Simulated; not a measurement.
Reactions of C$_{2}$H$_{7}$AlSe, SMILES `C[CH2][AlH][SeH]`.

Calculated with an electronic-structure code (gas phase, PBE0-D4/def2-TZVP geometries, no zero-point term in ΔE). CBS: MP2 limit from def2 TZ/QZ plus the TZ coupled-cluster correction, frozen cores. This one scheme is used for every species. DFT in def2-TZVPP. For Ge, Se outer-core shells are correlated without core-valence functions, which leaves a few kJ/mol of doubt a bond. Scalar relativity is left out up to krypton. One conformer a species, not always the lowest.

| reaction | HF/CBS(def2) (kJ/mol) | B2PLYP (kJ/mol) | PBE-D4 (kJ/mol) | MP2/CBS(def2) (kJ/mol) | CCSD(T)/CBS(def2) (kJ/mol) |
| --- | --- | --- | --- | --- | --- |
| `C[CH2][AlH][SeH]` + `C[B]([AlH2])[GeH3]` → `C[B]([GeH3])[SeH]` + `C[CH2][AlH][AlH2]` | 20 | 11 | 4 | 13 | 11 |
| `C[CH2][AlH][SeH]` + `NC[SiH3]` → `NC([SiH3])[SeH]` + `C[CH2][AlH2]` | 190 | 180 | 174 | 182 | 180 |
| `C[CH2][AlH][SeH]` + `COCCC#N` → `C[O][AlH][SeH]` + `CCCCC#N` | -195 | -186 | -169 | -193 | -186 |
| `C[CH2][AlH][SeH]` + `[CH3][GeH2][Cl]` → `[CH3][GeH]([Cl])[SeH]` + `C[CH2][AlH2]` | 71 | 70 | 68 | 72 | 73 |
| `C[CH2][AlH][SeH]` + `OPO` → `OP(O)[SeH]` + `C[CH2][AlH2]` | 118 | 107 | 95 | 111 | 111 |
| `C[CH2][AlH][SeH]` + `CC#N` → `N#CC[SeH]` + `C[CH2][AlH2]` | 203 | 200 | 200 | 208 | 205 |
| `C[CH2][AlH][SeH]` + `N[SiH2]OC=O` → `N[SiH2][AlH][SeH]` + `CCOC=O` | 174 | 168 | 141 | 183 | 168 |
| `C[CH2][AlH][SeH]` + `C=NCS` → `C[CH2][AlH][SH]` + `C=NC[SeH]` | 8 | 2 | 3 | 4 | 4 |
| `C[CH2][AlH][SeH]` + `C#CN[SiH3]` → `[SiH3][NH][AlH][SeH]` + `C#CCC` | -154 | -146 | -129 | -155 | -152 |
| `C[CH2][AlH][SeH]` + `CCCS` → `[AlH2][SeH]` + `CCCCCS` | 26 | 34 | 36 | 33 | 31 |

Largest T1 diagnostic: 0.015, for `N[SiH2]OC=O`.

Wall-clock times of runs on species here (5 to 18 atoms): PBE-D4/def2-TZVPP single point (28 runs), 0.45 to 7 s each on 2 to 4 threads, plus one NVIDIA H100 GPU for 2 of the runs; PBE0-D4/def2-TZVP vibrational analysis (17 runs), 12 s to 6.4 min each on 2 to 4 threads, plus one NVIDIA H100 GPU for one of the runs. They ran on various AMD EPYC, Arm Neoverse and Intel Xeon processors (where recorded). Some hosts and some GPUs were shared, and the program was a development build.
